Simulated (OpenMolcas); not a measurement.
V3+ (d2) in a complex was computed by CASSCF with the d shell active (OpenMolcas, ANO-RCC-VDZP on the metal). Its lowest spin-free states, and all those of the highest spin:

```tsv
2S+1	Degeneracy	E (cm-1)
3	3	0.0
1	3	11777
1	2	12025
1	1	26441
3	3	28286
3	3	39134
1	3	40866
1	3	44178
3	1	58391
1	2	71947
1	1	86840
```

Is the site octahedral, tetrahedral or cube-like, axial, or of lower symmetry?

The states with 2S+1 = 3 have orbital degeneracies 3, 3, 3, 1. Threefold states need a cubic site. For d2 at this spin an octahedron puts the threefold T1 below the threefold T2 and a tetrahedron or cube puts the single A2 below the threefold T2, so the site is octahedral. The run had V3+ with 6 ligands (cyanide (C-bound)) in octahedral coordination (Oh) at 2.02 Å. A charge of +0.5 e stands 2.6 Å behind each ligand. Ligand basis ANO-RCC-VDZP.

An orbital triplet at a regular site is open to Jahn-Teller coupling, which can distort the site and quench the lowest spin-orbit gaps and is left out. Without dynamic correlation the repulsion within the d shell is too large (B by tens of per cent), so at a given field states of lower spin stand too high. The least metal-like active orbital is 82 % on the metal (Löwdin) and no ligand orbital is active, so the numbers are rough. Ligand-to-metal charge-transfer states are missing. With cyanide B can be far above the real value. With no ligand orbital active B as a rule stays too high, so bands that hang on it stand too high and its fall with covalency is understated. No π* orbital is active, which lowers the field, and the bond length is a model value, so 10Dq can be off either way by tens of per cent, and charge-transfer states below the high d-d states are missing. No measured value stands beside these numbers; the geometry was imposed, not optimised, and the real ion may take another.

Timing: the OpenMolcas run behind this (13 atoms in its input) took 66 s of wall time on one thread of Intel Xeon Platinum 8488C (Sapphire Rapids). Command: `OMP_NUM_THREADS=1 MOLCAS_MEM=2457 MOLCAS_PROJECT=a pymolcas a.inp > a.log`. The host was shared with other jobs, which can slow a run.
